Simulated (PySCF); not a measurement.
C3H6BFO, SMILES C=CB(F)CO.

Coordinates come from a ωB97X-D3(BJ)/def2-SVP optimisation. This is a generated structure with no PubChem entry under its InChIKey; it may be hypothetical. The values are those of a single conformer.

Two levels are set side by side: PBE/def2-TZVP (PySCF) and r2SCAN/def2-TZVP (PySCF). Same geometry, gas phase. Differences are taken from unrounded values.

```csv
quantity,r2SCAN,PBE,PBE minus r2SCAN
orbital gap (eV),3.88,3.34,-0.54
highest occupied level (eV),-6.31,-5.98,0.33
lowest empty level (eV),-2.43,-2.64,-0.21
dipole moment (D),1.66,1.61,-0.05
mean polarisability (bohr³),55.1,56.5,1.4
```

Rough cost on one machine, each run with all the roots and properties that it gave: r2SCAN against PBE about 4 times.
